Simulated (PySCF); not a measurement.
Someone meant to run PySCF with PBE0/def2-SVP, IEF-PCM(water) on F$_{2}$Sn, triplet, at a GFN2-xTB geometry (such geometries of metal compounds can be far from the true shape) (the spin is typed, not shown lowest) (core potentials on Sn).

The PySCF input:
```python
from pyscf import gto, scf, dft, solvent

mol = gto.Mole()
mol.atom = '''
    Sn    0.030382   -0.018375    0.269998
    F     0.905456    1.809606   -0.741700
    F    -1.074247   -1.707523   -0.758288
'''
mol.basis = 'def2-svp'
mol.ecp = {'Sn': 'def2-svp'}
mol.charge = 0
mol.spin = 2
mol.verbose = 3
mol.build()

mf = dft.UKS(mol)
mf.xc = 'pbe0'
mf = mf.PCM()
mf.with_solvent.method = 'IEFPCM-SMD'
mf.with_solvent.eps = 78.3553
mf.kernel()
```

What the program printed (banner, timings and long lists left out):

```
WARN: PCM is an experimental feature. It is still in testing.
Features and APIs may be changed in the future.

Traceback (most recent call last):
  File "input.py", line 21, in <module>
  File "<string>", line 2, in kernel
  File "site-packages/pyscf/scf/hf.py", line 2099, in scf
  File "site-packages/pyscf/scf/hf.py", line 132, in kernel
  File "site-packages/pyscf/solvent/_attach_solvent.py", line 88, in get_veff
  File "site-packages/pyscf/solvent/ddcosmo.py", line 764, in kernel
  File "site-packages/pyscf/solvent/pcm.py", line 470, in _get_vind
  File "site-packages/pyscf/solvent/pcm.py", line 445, in build
RuntimeError: Unknown implicit solvent model: IEFPCM-SMD
```

Q: Find the mistake and give the fix.

A: The model's name is misspelt. The run stops with an error: `RuntimeError: Unknown implicit solvent model: IEFPCM-SMD`. Mend: 'IEF-PCM'.
```diff
 mf = mf.PCM()
-mf.with_solvent.method = 'IEFPCM-SMD'
+mf.with_solvent.method = 'IEF-PCM'
 mf.with_solvent.eps = 78.3553
```
The mended run converges to -413.55875 Eh.
